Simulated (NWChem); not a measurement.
System: BNH$_{3}$F$_{3}$; SMILES of its parts FB(F)F.N

```xyz
8

B      0.0000     0.0000     0.2408
F      0.9222    -0.9622     0.5540
F     -1.2944    -0.3175     0.5540
F      0.3722     1.2797     0.5540
N      0.0000     0.0000    -1.4747
H     -0.6310     0.7177    -1.8327
H     -0.3060    -0.9054    -1.8327
H      0.9371     0.1876    -1.8327
```
Atoms are numbered in this order, from 1.

Program: NWChem. Pople sets run with spherical d functions. The geometry was optimised at B3LYP/6-31G* (spherical d). Vzz is the largest principal value of the second derivative of the potential at the nucleus (NWChem prints the opposite sign); η is the asymmetry. Non-relativistic.

| level | Vzz B1 (a.u.) | η B1 | Vzz N5 (a.u.) | η N5 |
|---|---|---|---|---|
| Hartree-Fock/cc-pVTZ | 0.157 | 0.00 | -0.567 | 0.00 |
| Hartree-Fock/def2-TZVP | 0.151 | 0.00 | -0.578 | 0.00 |
| B3LYP/cc-pVTZ | 0.138 | 0.00 | -0.522 | 0.00 |
| B3LYP/6-31G* | (withheld) | 0.00 | (withheld) | 0.00 |

### Question
Complete the blanks.

### Answer

- B3LYP/6-31G*, Vzz B1 (a.u.): 0.127
- B3LYP/6-31G*, Vzz N5 (a.u.): -0.537
